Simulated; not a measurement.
Ionisation ladder of neptunium, from Np44+ to Np65+. Each ion is in the ground configuration listed by NIST, and IE = E(next ion) - E(this ion). Method: scalar-relativistic Kohn-Sham, LDA (Slater exchange, VWN5 correlation), spin-polarised, spherical densities, finite nucleus; open shells are filled with parallel spins first (spin-orbit coupling, left out, can overturn this in heavy ions); Fermi nuclear charge, rms radius 5.7436 fm; computed with a radial shooting solver on a logarithmic mesh with Libxc functionals.

species      configuration  IE, Delta-SCF (eV)  <r> HOMO (bohr)
Np44+        [Kr] 4d10 4f3              2149.0            0.297
Np45+        [Kr] 4d10 4f2              2224.7            0.294
Np46+        [Kr] 4d10 4f1              2301.4            0.292
Np47+            [Kr] 4d10              2700.9            0.313
Np48+             [Kr] 4d9                   ?            0.312
Np49+             [Kr] 4d8              2844.8            0.310
Np50+             [Kr] 4d7              2917.3            0.308
Np51+             [Kr] 4d6                   ?            0.306
Np52+             [Kr] 4d5              3080.6            0.304
Np53+             [Kr] 4d4              3155.6            0.303
Np54+             [Kr] 4d3              3230.9            0.301
Np55+             [Kr] 4d2              3306.6            0.300
Np56+             [Kr] 4d1              3382.5            0.298
Np57+                 [Kr]              3807.8            0.300
Np58+    [Ar] 3d10 4s2 4p5              3882.5            0.299
Np59+    [Ar] 3d10 4s2 4p4                   ?            0.297
Np60+    [Ar] 3d10 4s2 4p3                   ?            0.296
Np61+    [Ar] 3d10 4s2 4p2              4125.2            0.295
Np62+    [Ar] 3d10 4s2 4p1              4200.3            0.294
Np63+        [Ar] 3d10 4s2              4681.5            0.281
Np64+        [Ar] 3d10 4s1              4767.1            0.280
Np65+            [Ar] 3d10              7691.9            0.132

Estimate the withheld Delta-SCF values.

Answer. Np48+: 2772.7 eV (NIST 2745); Np51+: 2990.0 eV (NIST 2969); Np59+: 3956.3 eV (NIST 3872); Np60+: 4049.2 eV (NIST 3947).

Run times: 23 timed runs behind this took 0.14 to 0.22 s of wall time each (median 0.19 s), on one thread (processor not recorded).
